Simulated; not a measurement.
CN, charge +1, singlet, geometry from GFN2-xTB (a state made from the parent by changing its charge); CAM-B3LYP/6-311G**.

The input:
Input:
```yaml
crystal:
  periodic: [false, false, false]
  atoms:
    - {symbol: C, position_ang: [-0.00000000, -0.00000000, -0.59337256]}
    - {symbol: N, position_ang: [0.00000000, 0.00000000, 0.50860505]}
basis:
  gaussian:
    orbitals: 6-311G__.json
hamiltonian:
  xc: cam_b3lyp
total_charge: 1
accuracy: high
```
The basis file holds 6-311G** in the JSON format of the Basis Set Exchange.

It wrote (shortened):

```
Functional definition: CAM-B3LYP
574 factors; integrals over basis functions are off by at most 3.5e-9 eV
161 factors; integrals over basis functions are off by at most 1.5e-9 eV
mean field evaluation 1: about -2491.4522 eV, gradient 8.8e1 eV
mean field evaluation 2: about -2414.9833 eV, gradient 1.9e2 eV
mean field evaluation 4: about -2506.4180 eV, gradient 5.9e0 eV
mean field evaluation 8: about -2506.4984 eV, gradient 2.5e-2 eV
mean field evaluation 16: about -2506.5007 eV, gradient 9.5e-7 eV
mean field -2506.50070542 eV, -92.1122019570 hartree, gradient 5.4e-8 eV, S^2 0.000000; 0 other end points of the search recorded, 0 dependent functions left out
reference -2506.50071539 eV, -92.1122023234 hartree; 6, 6 occupied and 30, 30 virtual orbitals, 574 factors
Total energy: -2506.50071539 eV, -92.1122023234 hartree
```
